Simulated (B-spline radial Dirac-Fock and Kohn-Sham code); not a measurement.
Calculated with a B-spline atomic structure program, using ΔSCF Dirac-Fock with Breit, self-energy and vacuum polarisation, finite nucleus, configuration average. Electron correlation is not included.

Q: Identify the element and charge state from the binding energies below (tabulated ground configuration; the least bound level is included).

| level | binding energy (eV) |
| --- | --- |
| 2p3/2 | 3179.5 |
| 3p3/2 | 539.5 |
| 3d3/2 | 345.3 |
| 4p1/2 | 63.75 |
| 4p3/2 | 59.40 |
| 4d3/2 | 6.70 |
| 4d5/2 | 6.28 |

A: Pd: Z = 46 with 46 electrons, [Kr] 4d10.

Q: An atom or ion in its tabulated ground configuration has these computed binding energies (the last is its least bound level). Which is it?

| level | binding energy (eV) |
| --- | --- |
| 1s | 42992.1 |
| 2p3/2 | 6946.7 |
| 3s | 2431.7 |
| 3p1/2 | 2263.7 |
| 3p3/2 | 2163.7 |
| 3d3/2 | 1881.2 |
| 4p | 1008.5 |

A: Pr²⁸⁺: Z = 59 with 31 electrons, [Ar] 3d10 4s2 4p1. The hydrogen-like estimate √(E/Ry) = 56.2 for the K level lies 2.8 below Z (screening lowers it, relativity raises it); the outermost level, at 1008.5 eV, fixes the charge.

Q: An atom or ion in its tabulated ground configuration has these computed binding energies (the last is its least bound level). Which is it?

```tsv
level	binding energy (eV)
2p3/2	24493.1
3p1/2	9077.6
4s	3407.5
4f5/2	1796.8
5s	1540.8
5p1/2	1436.7
5d	1111.2
```

A: Db³⁴⁺: Z = 105 with 71 electrons, [Xe] 4f14 5d3.
